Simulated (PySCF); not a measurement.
This PySCF input asks for the NMR shieldings of `CN(S(C)(=O)=O)S(=O)(=O)F`, C₂H₆FNO₄S₂; the geometry comes from GFN2-xTB.

```python
import basis_set_exchange as bse
import numpy as np
from pyscf import gto, dft
from pyscf.prop import nmr

atoms = """
C    -0.911773    0.535430   -1.653013
N    -0.452810    0.022029   -0.376539
S     1.201391    0.183463    0.025923
C     1.521194   -1.394395    0.809270
O     1.905256    0.253503   -1.215640
O     1.349778    1.253336    0.948434
S    -1.414672    0.358531    0.888456
O    -2.766329    0.120928    0.556058
O    -0.854406   -0.205175    2.053887
F    -1.284008    1.961551    0.981735
H    -0.148439    0.294842   -2.389854
H    -1.052507    1.616516   -1.608958
H    -1.854875    0.048051   -1.891301
H     0.854347   -1.472407    1.657854
H     2.557492   -1.399004    1.126982
H     1.342761   -2.168255    0.075295
"""
names = dict.fromkeys(["C", "N", "S", "O", "F", "H"], "pcSseg-1")
basis = {el: gto.basis.parse(bse.get_basis(n, elements=[el], fmt="nwchem")) for el, n in names.items()}
mol = gto.M(atom=atoms, basis=basis, charge=0, verbose=0)
mf = dft.RKS(mol, xc="PBE0")
mf.grids.level = 2
mf.grids.alignment = dft.numint.BLKSIZE   # the property module wants whole blocks of grid points
mf.conv_tol = 1e-9
mf.kernel()

calc = nmr.RKS(mf)   # GIAO
C = mf.mo_coeff
Co = C[:, mf.mo_occ > 0]
resp = mf.gen_response(singlet=True, hermi=2)
def vind(x):   # induced exchange potential for any number of trial vectors
    d = np.einsum("pi,xij,qj->xpq", C, 2 * x.reshape(-1, C.shape[1], Co.shape[1]), Co, optimize=True)
    return np.einsum("xpq,pi,qj->xij", resp(d - d.transpose(0, 2, 1)), C, Co, optimize=True).ravel()
mo1, _ = nmr.rhf.solve_mo1(calc, with_cphf=vind)
sigma = calc.kernel(mo1)
for i, s in enumerate(sigma):   # ppm
    print("%2d %-2s %9.2f" % (i, mol.atom_pure_symbol(i), np.trace(s) / 3))
```

Question: Give the expected output.

Answer: 
```
 0 C     155.68
 1 N      94.53
 2 S     203.37
 3 C     138.62
 4 O     109.28
 5 O      89.59
 6 S     194.25
 7 O     102.10
 8 O     101.04
 9 F     118.78
10 H      27.95
11 H      28.65
12 H      28.34
13 H      27.24
14 H      28.66
15 H      29.11
```

These numbers come from an equivalent density-fitted implementation of the same equations, which agrees with the script to about 0.01 ppm for H and up to a few tenths of a ppm for heavy atoms, so last digits may differ.

Question: Turn these shieldings into chemical shifts. Shifts are taken against calculated references (same method and geometry level): TMS for ¹³C (σref 186.93) and ¹H (σref 31.72); NH3 for ¹⁵N (σref 267.73); CS2 for ³³S (σref 503.73); H2O for ¹⁷O (σref 336.08); ¹⁹F (σref 170.95) against CFCl3.

Answer: Averaging equivalent atoms: C 3: 48.3; C 0: 31.2; N 1: 173.2; S 6: 309; S 2: 300; O 4/5: 236.6; O 7/8: 234.5; F 9: 52.2; H 10/11/12: 3.40; H 13/14/15: 3.38 ppm. Unscaled 19F shifts against computed CFCl3 carry errors that often reach 10 to 50 ppm. Experimental scales use liquid or dissolved standards, which lie at an offset from isolated NH3 (liquid NH3: subtract about 20 ppm) and H2O (liquid H2O: subtract about 36 ppm). Unscaled 15N shifts of sp2 nitrogen come out 20 to 40 ppm too high even then.

Size and cost of the density-fitted run: 214 basis functions, about 2.4 core-minutes.
